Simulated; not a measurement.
`C[O][GeH]([OH])[F]`, 10 atoms. The species carries charge 0 and has multiplicity 1. Correlated methods include outer-core shells of Ge, which these sets cover unevenly. Scalar relativity is left out up to krypton. All runs use 4 threads of a server CPU on a shared host. Correlated methods freeze the cores.

Task: How many basis functions does each run have, and how long does it take? RHF-CCSD(T)/def2-TZVPP energy; direct RPA on PBE orbitals/def2-TZVPP energy; RHF-CCSD(T)/def2-SVP energy; RKS r2SCAN-D4/def2-TZVPP energy and forces; RKS PBE0-D4/def2-SVP energy; RKS ωB97X-V/def2-TZVPP energy; RKS ωB97M-V/def2-QZVPP energy; RKS PBE0-D4/def2-TZVP relaxation (10 steps); RHF-MP2/def2-QZVPP energy; RKS CAM-B3LYP-D4/def2-TZVPP energy; RKS ωB97M-V/def2-SVP energy; RKS B97M-V/def2-TZVPP energy. (An estimate is asked.)

Result: the program gave: Other jobs shared the machine, so times are rough.

| level | job | functions | wall time | peak host memory (GiB) |
| --- | --- | --- | --- | --- |
| RKS PBE0-D4/def2-SVP | energy | 113 | 1.4 s | 0.24 |
| RKS CAM-B3LYP-D4/def2-TZVPP | energy | 242 | 3.9 s | 0.71 |
| RKS r2SCAN-D4/def2-TZVPP | energy and forces | 242 | 5.5 s | 0.33 |
| direct RPA on PBE orbitals/def2-TZVPP | energy | 242 | 6 s | 0.56 |
| RKS ωB97M-V/def2-SVP | energy | 113 | 6 s | 0.36 |
| RKS ωB97X-V/def2-TZVPP | energy | 242 | 8 s | 0.77 |
| RKS B97M-V/def2-TZVPP | energy | 242 | 11 s | 0.39 |
| RHF-CCSD(T)/def2-SVP | energy | 113 | 12 s | 0.61 |
| RKS ωB97M-V/def2-QZVPP | energy | 467 | 21 s | 2.1 |
| RHF-MP2/def2-QZVPP | energy | 467 | 26 s | 2.8 |
| RKS PBE0-D4/def2-TZVP | relaxation (10 steps) | 202 | 41 s | 0.57 |
| RHF-CCSD(T)/def2-TZVPP | energy | 242 | 4.8 min | 5.2 |
